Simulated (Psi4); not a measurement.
C$_{3}$H$_{5}$, doublet, geometry from GFN2-xTB. Base run: M06-2X/STO-3G in Psi4.

Geometry (Å):
```xyz
8

C     -0.7033     0.4863    -0.8825
C      0.0739    -0.4003    -0.1804
C      0.6382    -0.1334     1.0416
H     -1.1251     0.2334    -1.8377
H     -0.9127     1.4667    -0.4918
H      0.2536    -1.3743    -0.6195
H      1.2406    -0.8595     1.5555
H      0.4910     0.8182     1.5217
```
Charge 0, spin multiplicity 2.
Orbitals are unrestricted.
All else is at Psi4's defaults (density fitting).
Base energy -115.79597 Eh.

Each row names what was changed in the base input (with any setting that the change needs).

```tsv
change	ΔE vs base (kcal/mol)	<S^2>	SCF cycles	dipole (D)
base	0.000	0.796	8	0.01
charge = 0; multiplicity = 6	530.9	8.755	10	0.57
charge = 2; multiplicity = 2	585.0	0.752	8	-
charge = 1; multiplicity = 3	223.5	2.005	7	-
charge = -1; multiplicity = 1	83.8	0.000	6	-
charge = 0; multiplicity = 4	159.5	3.761	6	0.04
charge = 1; multiplicity = 1	156.5	0.000	7	-
```

Open shells are given as the SCF converged; they aren't shown to be the lowest states, and a large step between rows can be another state.

All states are at the same geometry, so the differences are vertical. Another spin state of an ion may lie lower. Anions depend strongly on diffuse functions, and one that lies above the neutral species isn't bound at this level. A row whose <S^2> is well above S(S+1) is a mixture of spin states.
